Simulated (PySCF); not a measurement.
## How the electrostatic solvation energy scales with the dielectric constant

System: H$_{5}$NO$_{3}$Si (SMILES N[Si](O)(O)O), singlet, geometry from GFN2-xTB. Level: PBE/6-31G in PySCF. Sums are taken with unrounded values, so a last digit can differ.

IEF-PCM at a fixed geometry gives E(solvent) - E(gas) = -16.20 kcal/mol in dimethylsulfoxide (ε = 46.826). Other solvents: methanol (ε = 32.613), dichloromethane (ε = 8.93), tetrahydrofuran (ε = 7.4257), toluene (ε = 2.3741).

Estimate the other solvents by scaling with f(ε) = (ε - 1)/(2ε + 1) (Onsager, for a dipole).

f = 0.4842 for dimethylsulfoxide; each estimate is -16.20 × f(ε)/0.4842.
| solvent | f(ε) | estimate (kcal/mol) | IEF-PCM run (kcal/mol) |
|---|---|---|---|
| methanol | 0.4774 | -15.97 | -15.95 |
| dichloromethane | 0.4205 | -14.07 | -13.89 |
| tetrahydrofuran | 0.4054 | -13.57 | -13.35 |
| toluene | 0.2390 | -8.00 | -7.63 |
The scaling leaves out higher multipoles, the cavity's shape and the solute's polarisation. Cavity and dispersion terms are in neither column.
